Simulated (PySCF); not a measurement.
Choosing a molecule for a target property.

All species are isolated and taken at one optimised geometry, non-relativistic unless stated. Electronic properties by PySCF.

The conformers computed, where there is a choice (atom-mapped SMILES and torsion angles):
- `[CH2:1]=[CH:2][n:3]1[n:4][c:5]([CH3:6])[c:7]([F:8])[n:9]1`: C1–C2–N3–N4 180°
- `[CH2:1]=[CH:2][SiH2:3][O:4][SiH2:5][F:6]`: C1–C2–Si3–O4 -161°, C2–Si3–O4–Si5 -32°, Si3–O4–Si5–F6 -9°
- `[CH3:1][O:2][CH2:3][PH:4][CH3:5]`: C1–O2–C3–P4 68°, O2–C3–P4–C5 70°
- `[CH3:1][Si+:2]([CH3:3])[CH2:4][SH:5]`: C1–Si2–C4–S5 -87°, H–S5–C4–Si2 -95°
- `[Cl:1][c:2]1[p:3][cH:4][o:5][c:6]1[CH:7]1[CH2:8][CH2:9]1`: O5–C6–C7–C8 35°
- `[CH3:1][CH:2]([CH3:3])[N:4]1[SiH2:5][NH:6][SiH2:7]1`: C1–C2–N4–Si5 87°

Task: Wanted: electronic spatial extent ⟨r²⟩ about the centre of nuclear charge between 1000 bohr² and 1400 bohr² (B3LYP/def2-SVPD) and lowest triplet excitation (Tamm–Dancoff) below 4 eV (TDA B3LYP/def2-SVPD), at GFN2-xTB geometries. Which candidate meets both?
A. `C=C[SiH2]O[SiH2]F`
B. `o1c(c(pc1)Cl)C1CC1`
C. `P(C)COC`
D. `C[Si+](C)CS`
E. `Cc1c(F)nn(n1)C=C`

Result: E. Computed values:
```csv
species,electronic spatial extent ⟨r²⟩ about the centre of nuclear charge,lowest triplet excitation (Tamm–Dancoff)
P(C)COC,649 bohr²,5.14 eV
C[Si+](C)CS,784 bohr²,3.79 eV
C=C[SiH2]O[SiH2]F,1196 bohr²,4.32 eV
Cc1c(F)nn(n1)C=C,1227 bohr²,3.42 eV
o1c(c(pc1)Cl)C1CC1,1632 bohr²,3.14 eV
```

Task: Wanted: smallest rotational constant above 2 GHz (GFN2-xTB) and lowest singlet excitation above 4.7 eV (TDDFT B3LYP/def2-SVPD), at GFN2-xTB geometries. Which candidate meets both?
A. `COCPC`
B. `CC(C)N1[SiH2]N[SiH2]1`
C. `C=Cn1nc(C)c(F)n1`
D. `C[Si+](C)CS`

Result: A. Computed values:
```
              species  smallest rotational constant  lowest singlet excitation
     C=Cn1nc(C)c(F)n1                     0.906 GHz                    5.02 eV
CC(C)N1[SiH2]N[SiH2]1                     1.124 GHz                    4.57 eV
          C[Si+](C)CS                     1.712 GHz                    4.92 eV
                COCPC                     2.206 GHz                    5.77 eV
```

Task: Wanted: HOMO–LUMO gap between 5.2 eV and 5.3 eV (B3LYP/def2-SVPD) and static isotropic polarisability above 74 au (B3LYP/def2-SVPD), at GFN2-xTB geometries. Which candidate meets both?
A. `ClC1=C(C2CC2)OC=P1`
B. `COCPC`
C. `CC(C)N1[SiH2]N[SiH2]1`
D. `C=C[SiH2]O[SiH2]F`
E. `C=Cn1nc(C)c(F)n1`
F. `C[Si+](C)CS`

Result: E. Computed values:
```csv
species,HOMO–LUMO gap,static isotropic polarisability
ClC1=C(C2CC2)OC=P1,5.12 eV,108.9 au
C=Cn1nc(C)c(F)n1,5.27 eV,85.5 au
C[Si+](C)CS,5.42 eV,79.1 au
CC(C)N1[SiH2]N[SiH2]1,5.61 eV,98.8 au
COCPC,6.65 eV,70.4 au
C=C[SiH2]O[SiH2]F,7.00 eV,76.9 au
```

Time and hardware: 6 timed runs behind this (TDDFT B3LYP/def2-SVPD; inputs of 13 to 19 atoms) took 18 s to 1.9 min of wall time each (median 39 s), on one thread of Arm Neoverse N1 or Arm Neoverse V2 (where recorded). Some hosts were shared with other jobs, which can slow a run.
